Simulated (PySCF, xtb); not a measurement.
C4H2Br2, SMILES C#C/C(Br)=C\Br.

Harmonic wavenumbers (cm⁻¹) from GFN2-xTB (xtb) at its own minimum, in rising order: 91, 157, 161, 208, 220, 386, 482, 597, 655, 675, 706, 766, 1000, 1223, 1596, 2239, 3100, 3396.

Question: What does PBE-D3(BJ)/def2-SVP (PySCF 2.14.0) give at its own minimum? (Estimate from the structure and the level; the computed values follow.)

Answer: 105, 158, 174, 219, 254, 419, 575, 623, 660, 682, 709, 758, 992, 1218, 1579, 2145, 3164, 3406. Paired by order, the mean absolute difference is 25 cm⁻¹ and the zero-point energies are 25.2 and 25.5 kcal/mol.
